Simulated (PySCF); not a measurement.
CHOS, charge +3, singlet, geometry from GFN2-xTB of the parent state (a state made from the parent by changing its charge); MP2/3-21G (PySCF).

Here is a job for PySCF.
```python
from pyscf import gto, scf, mp

mol = gto.Mole()
mol.atom = '''
    O    -1.55944818   -0.23917576    0.38088567
    C    -0.38452733   -0.02032705    0.12187927
    S     1.05737168    0.10896489   -0.29674929
    H    -2.13519739    0.29193014    0.96962766
'''
mol.basis = '3-21g'
mol.charge = 3
mol.verbose = 4
mol.build()

mf = scf.RHF(mol)
mf.kernel()

pt = mp.MP2(mf)
pt.kernel()
print('E(MP2) = %.10f' % pt.e_tot)
```

**Question.** Predict the main parts of the log of this PySCF run.

**Answer.** 
```
PySCF version 2.14.0

[INPUT] verbose = 4
[INPUT] num. atoms = 4
[INPUT] num. electrons = 28
[INPUT] charge = 3
[INPUT] spin (= nelec alpha-beta = 2S) = 0
[INPUT] symmetry False subgroup None
[INPUT] Mole.unit = angstrom
[INPUT] Symbol           X                Y                Z      unit          X                Y                Z       unit  Magmom
[INPUT]  1 O     -1.559448180000  -0.239175760000   0.380885670000 AA   -2.946929965651  -0.451976682035   0.719769601071 Bohr   0.0
[INPUT]  2 C     -0.384527330000  -0.020327050000   0.121879270000 AA   -0.726651341110  -0.038412557420   0.230318440562 Bohr   0.0
[INPUT]  3 S      1.057371680000   0.108964890000  -0.296749290000 AA    1.998142887071   0.205913799293  -0.560774885759 Bohr   0.0
[INPUT]  4 H     -2.135197390000   0.291930140000   0.969627660000 AA   -4.034938288986   0.551668012106   1.832330720203 Bohr   0.0

nuclear repulsion = 87.7275286753697
number of shells = 19
number of NR pGTOs = 60
number of NR cGTOs = 33
basis = 3-21g
ecp = {}

******** <class 'pyscf.scf.hf.RHF'> ********
method = RHF
initial guess = minao
damping factor = 0
level_shift factor = 0
DIIS = <class 'pyscf.scf.diis.CDIIS'>
diis_start_cycle = 1
diis_space = 8
diis_damp = 0
SCF conv_tol = 1e-09
SCF conv_tol_grad = None
SCF max_cycles = 50
direct_scf = True
direct_scf_tol = 1e-13
Set gradient conv threshold to 3.16228e-05
Initial guess from minao.
init E= -508.6538371469
  HOMO = -0.370365167764819  LUMO = -0.356894620986941  gap/eV = 0.36655
cycle= 1 E= -505.924930980839  delta_E= 2.73  |g|= 0.91  |ddm|= 2.39
  HOMO = -1.44089516510366  LUMO = -1.12545261890206  gap/eV = 8.58363
cycle= 2 E= -506.149029172911  delta_E= -0.224  |g|= 0.465  |ddm|= 1.57
  HOMO = -1.36399830348952  LUMO = -1.0329312482367  gap/eV = 9.00879
cycle= 3 E= -506.189398119522  delta_E= -0.0404  |g|= 0.186  |ddm|= 0.389
  HOMO = -1.34826542269221  LUMO = -1.00628858312807  gap/eV = 9.30566
cycle= 4 E= -506.195545476311  delta_E= -0.00615  |g|= 0.0413  |ddm|= 0.129
  HOMO = -1.34423043252182  LUMO = -0.999060586919107  gap/eV = 9.39255
cycle= 5 E= -506.196049506354  delta_E= -0.000504  |g|= 0.0121  |ddm|= 0.0546
  HOMO = -1.34604182573937  LUMO = -0.99944777290617  gap/eV = 9.43130
cycle= 6 E= -506.196151261232  delta_E= -0.000102  |g|= 0.00653  |ddm|= 0.0176
  HOMO = -1.3458900502381  LUMO = -0.998652672500072  gap/eV = 9.44881
cycle= 7 E= -506.196190424312  delta_E= -3.92e-05  |g|= 0.00212  |ddm|= 0.0135
  HOMO = -1.34580686558212  LUMO = -0.998444377332283  gap/eV = 9.45221
cycle= 8 E= -506.196195839598  delta_E= -5.42e-06  |g|= 0.00055  |ddm|= 0.00632
  HOMO = -1.34579774872838  LUMO = -0.998488215404342  gap/eV = 9.45077
cycle= 9 E= -506.196196207756  delta_E= -3.68e-07  |g|= 0.000137  |ddm|= 0.00184
  HOMO = -1.34579552714484  LUMO = -0.99849224725022  gap/eV = 9.45060
cycle= 10 E= -506.196196227429  delta_E= -1.97e-08  |g|= 3.15e-05  |ddm|= 0.000593
  HOMO = -1.34579590103109  LUMO = -0.998493988952521  gap/eV = 9.45057
cycle= 11 E= -506.196196228308  delta_E= -8.79e-10  |g|= 6.76e-06  |ddm|= 0.000134
  HOMO = -1.3457951477893  LUMO = -0.998493265211708  gap/eV = 9.45057
Extra cycle  E= -506.196196228332  delta_E= -2.43e-11  |g|= 3.42e-06  |ddm|= 1.25e-05
converged SCF energy = -506.196196228332

******** <class 'pyscf.mp.mp2.RMP2'> ********
nocc = 14, nmo = 33
E(RMP2) = -506.490423138015  E_corr = -0.294226909682462
E(SCS-RMP2) = -506.4853830101  E_corr = -0.289186781767538
E_corr(same-spin) = -0.0737140498285579
E_corr(oppo-spin) = -0.220512859853904
E(MP2) = -506.4904231380
```
